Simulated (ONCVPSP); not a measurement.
In: ONCV pseudisation with PBE, fully relativistic reference atom.

```
Element                 : In
Generator               : ONCVPSP 4.0.1
Type                    : optimised norm-conserving Vanderbilt (ONCV)
Functional              : PBE
Relativity              : fully relativistic
Frozen core             : [Ar] 3d10 4s2
Valence charge          : 19
Reference configuration : 4p6 4d10 5s2 5p1
Partial waves           : 5s: rc 2.10 bohr, ncon 4, nbas 8, qcut 3 1/bohr, 3 projectors, debl 1.6 Ha; 4p+5p: rc 1.40 bohr, ncon 4, nbas 8, qcut 9.3 1/bohr, 2 projectors; 4d: rc 1.40 bohr, ncon 4, nbas 9, qcut 10.4 1/bohr, 1 projector
Local potential         : polynomial inside 1.25 bohr (lpopt 2, dvloc0 2 Ha)
Core correction         : Teter function, fcfact 5.5, rcfact 1.2
```

Open shells are filled in proportion to 2j + 1.

All-electron outer shells of the reference configuration (PBE, scalar-relativistic, ld1.x):

```csv
shell,level (eV),outermost node (bohr),outermost maximum (bohr)
3d,-432.71,–,0.26
4s,-119.66,0.41,0.77
4p,-78.13,0.42,0.82
4d,-18.62,0.40,0.94
5s,-8.21,1.02,2.16
5p,-2.52,1.14,2.85
```

**Question.** Estimate the cutoffs (Ha) at which the residual kinetic energy of the hardest occupied pseudo-wave falls to 1 and 0.1 mHa per electron.

**Answer.** 39 Ha and 45 Ha.

**Question.** What does a ghost test show?

**Answer.** No bound ghost flagged; GHOST(+) flagged for s at 102.2 eV.

**Question.** Which valence shell sets the plane-wave cutoff?

**Answer.** 4d: 39 Ha for 1 mHa per electron, against 22 Ha for 4p.

Its largest configuration-test error is -2.1 meV (4p6 4d10 5s1 5p0). 2 of 4 tests not solved or not reliable.

Time and hardware: the ONCVPSP run behind this took 4.8 s (wall time) on one thread (processor not recorded).
